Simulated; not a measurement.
`NC[SiH2]BF` + `C[Si](C)(C)O` → `C[Si](C)(C)OBF` + `NC[SiH3]`  (cleavage of the B–Si bond)

Program: an electronic-structure code. Geometries: PBE0-D4/def2-TZVP. ΔE: electronic, gas phase. CBS: MP2 limit from def2 TZ/QZ plus the TZ coupled-cluster correction, frozen cores. Functionals use def2-TZVPP. Each species was taken in one conformer, which may not be the lowest.

`NC[SiH2]BF`:

Cartesian coordinates in Å:
```
N -1.269 1.760 0.056
C -0.062 0.985 0.316
Si -0.144 -0.701 -0.526
B 1.453 -1.892 -0.109
F 2.408 -1.475 0.708
H -2.090 1.280 0.404
H -1.234 2.660 0.519
H 0.796 1.514 -0.113
H 0.175 0.838 1.382
H -1.374 -1.419 -0.066
H -0.261 -0.554 -2.005
H 1.602 -2.996 -0.567
```

`C[Si](C)(C)O`:

Z-matrix (Å, degrees):
```
C
Si 1 1.870
H 1 1.093 2 111.0
H 1 1.094 2 111.5 3 -120.3
H 1 1.094 2 111.0 3 120.0
C 2 1.870 1 109.3 3 179.2
C 2 1.861 1 111.0 3 -58.1
O 2 1.660 1 110.3 3 57.6
H 6 1.093 2 111.0 1 -179.2
H 6 1.094 2 111.5 1 -58.9
H 6 1.094 2 111.0 1 60.8
H 7 1.093 2 111.1 1 -60.9
H 7 1.093 2 110.8 1 179.0
H 7 1.093 2 110.8 1 59.2
H 8 0.957 2 117.5 1 60.4
```

`C[Si](C)(C)OBF`:

Cartesian coordinates in Å:
```
C -1.428 1.029 0.495
Si 0.014 -0.121 0.233
C 0.038 -1.484 1.497
C 1.627 0.810 0.201
O -0.184 -0.893 -1.246
B -0.276 -0.468 -2.507
F -0.212 0.839 -2.788
H -1.458 1.799 -0.279
H -2.375 0.484 0.471
H -1.354 1.528 1.465
H 0.163 -1.080 2.505
H -0.895 -2.054 1.475
H 0.860 -2.178 1.308
H 2.466 0.136 0.006
H 1.619 1.578 -0.576
H 1.810 1.302 1.160
H -0.417 -1.226 -3.421
```

`NC[SiH3]`:

Z-matrix (Å, degrees):
```
C
Si 1 1.883
N 1 1.458 2 110.1
H 1 1.102 2 109.4 3 -127.3
H 1 1.095 2 107.0 3 118.1
H 2 1.489 1 110.0 3 174.3
H 2 1.490 1 109.4 3 55.2
H 2 1.485 1 111.0 3 -64.6
H 3 1.012 1 111.3 2 178.1
H 3 1.012 1 110.9 2 -62.8
```

CCSD(T)/CBS gives -189.4 kJ/mol.

Problem. Another level gave -195.8 kJ/mol. Which?
A. HF/def2-TZVPP
B. SCS-MP2/def2-TZVPP
C. ωB97X-V/def2-TZVPP
D. PBE0-D4/def2-TZVPP

Solution. B. SCS-MP2/def2-TZVPP -195.8, HF/def2-TZVPP -206.2, ωB97X-V -188.4, PBE0-D4 -183.0 kJ/mol.

Largest T1 diagnostic among the species: 0.012.

The D4 term adds −3.4 kJ/mol with B3LYP and −2.1 kJ/mol with PBE0; it sums over pairs of atoms, weighted by their polarisabilities, and B3LYP, whose exchange is more repulsive, gets the larger term. In def2-TZVPP, CCSD(T) changes the Hartree–Fock value by +15.6 kJ/mol (the triples alone add +1.3 kJ/mol) and MP2 changes it by +10.1 kJ/mol.

B3LYP here is the variant with VWN-RPA as its local correlation; programs differ in this.

CCSD(T)/CBS has its own doubt, a few kJ/mol and more with outer-core shells, so smaller differences from it don't rank the levels.

Wall times of runs on species here (10 to 17 atoms): PBE0-D4/def2-TZVPP single point (4 runs), 1.9 to 9 s each on 2 to 4 threads, plus one NVIDIA H100 GPU for one of the runs; wB97X-V/def2-TZVPP single point (4 runs), 5.5 to 19 s each on 2 to 4 threads, plus one NVIDIA H100 GPU for one of the runs; CCSD(T)/def2-TZVPP single point (4 runs), 6.5 s to 2.1 min each on 2 to 4 threads, plus one NVIDIA H100 GPU for 2 of the runs; PBE0-D4/def2-TZVP relaxation (4 runs), 14 to 87 s each on 2 to 4 threads, plus one NVIDIA H100 GPU for 2 of the runs; PBE0-D4/def2-TZVP vibrational analysis (2 runs), 81 s to 2 min each on 2 threads, plus one NVIDIA H100 GPU for one of the runs. They ran on AMD EPYC 7R43 or Arm Neoverse V2 (where recorded). Some hosts and some GPUs were shared with other jobs. The program was a development build.
